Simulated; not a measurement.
Reactions of F2H5NOSi2 (`O[SiH](F)N[SiH2]F`).

Program: an electronic-structure code. Geometries: PBE0-D4/def2-TZVP. ΔE: electronic, gas phase. CBS: MP2 limit from def2 TZ/QZ plus the TZ coupled-cluster correction, frozen cores. This one scheme is used for every species. def2 core potentials past Kr. For Ga, Ge, I outer-core shells are correlated without core-valence functions, which leaves a few kJ/mol of doubt a bond. Scalar relativity is left out up to krypton. Each species was taken in one conformer, which may not be the lowest. Close contacts that the SMILES don't draw, and that count in the energies: Ga···O 2.28 Å in `O[SiH](F)[O][GaH2]`.

(1) Order these by ΔE at CCSD(T)/CBS, lowest first. (Estimate.)
A. `O[SiH](F)N[SiH2]F` + `[SH][GeH3]` → `O[SiH](F)[S][GeH3]` + `N[SiH2]F`
B. `O[SiH](F)N[SiH2]F` + `CO[SiH3]` → `CO[SiH2][SiH2]F` + `N[SiH](O)F`
C. `O[SiH](F)N[SiH2]F` + H₂ → `O[SiH2]N[SiH2]F` + H–F
D. `O[SiH](F)N[SiH2]F` + `[OH][GaH2]` → `O[SiH](F)[O][GaH2]` + `N[SiH2]F`
E. `O[SiH](F)N[SiH2]F` + CH₃NH₂ → `NC[SiH](O)F` + `N[SiH2]F`
F. `O[SiH](F)N[SiH2]F` + `C#[C][GeH3]` → `F[SiH2]C#[C][GeH3]` + `N[SiH](O)F`
G. `O[SiH](F)N[SiH2]F` + `FCS[SiH3]` → `F[SiH2]N[SiH](F)F` + `OCS[SiH3]`
H. `O[SiH](F)N[SiH2]F` + HI → `F[SiH2]I` + `N[SiH](O)F`

Largest T1 diagnostic: 0.015, for `[OH][GaH2]`.

## Answers

(1) D (-64.3 kJ/mol), G (-43.9 kJ/mol), H (-11.3 kJ/mol), A (+5.1 kJ/mol), F (+34.7 kJ/mol), E (+82.2 kJ/mol), B (+92.3 kJ/mol), C (+138.6 kJ/mol).

Wall-clock times of runs on species here (2 to 12 atoms): PBE0-D4/def2-TZVP relaxation (21 runs), 0.15 to 65 s each on 2 to 4 threads, plus one NVIDIA H100 GPU for one of the runs; PBE0-D4/def2-TZVP vibrational analysis (20 runs), 0.15 s to 9 min each on 2 to 4 threads. They ran on various AMD EPYC, Arm Neoverse and Intel Xeon processors (where recorded). Some hosts and some GPUs were shared, and the program was a development build.
